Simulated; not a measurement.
All-electron atom: the sulfur ion S4+ in [Ne] 3s2 (the NIST ground configuration).

All-electron calculation, scalar-relativistic Kohn-Sham, PBEsol, spin-polarised, spherical densities, finite nucleus; Fermi nuclear charge, rms radius 3.2611 fm. Program: a radial shooting solver on a logarithmic mesh with Libxc functionals.

Energy parts (eV):
total: -10726.430
kinetic: 10768.654
electron-nucleus: -24885.172
Hartree: 4023.085
exchange-correlation: -632.997

Orbitals (lengths in bohr, moments of r in powers of bohr; r(max) is where P^2 peaks):
1s: occ. 2; eigenvalue (eV) -2463.774; r(max) 0.06336
2s: occ. 2; eigenvalue (eV) -270.6167; r(max) 0.3880
2p: occ. 6; eigenvalue (eV) -215.9553; r(max) 0.3248
3s: occ. 2; eigenvalue (eV) -65.8526; r(max) 1.310

The highest occupied level is 3s at -65.853 eV. The density falls to 0.001 e/bohr^3 at r = 2.80 bohr. Summed over all electrons, <r^2> = 6.917 bohr^2, which gives a Langevin (diamagnetic) susceptibility term of -5.48 x 10^-6 cm^3/mol.

The calculation behind this took 0.08 s (wall time) on one thread (processor not recorded).
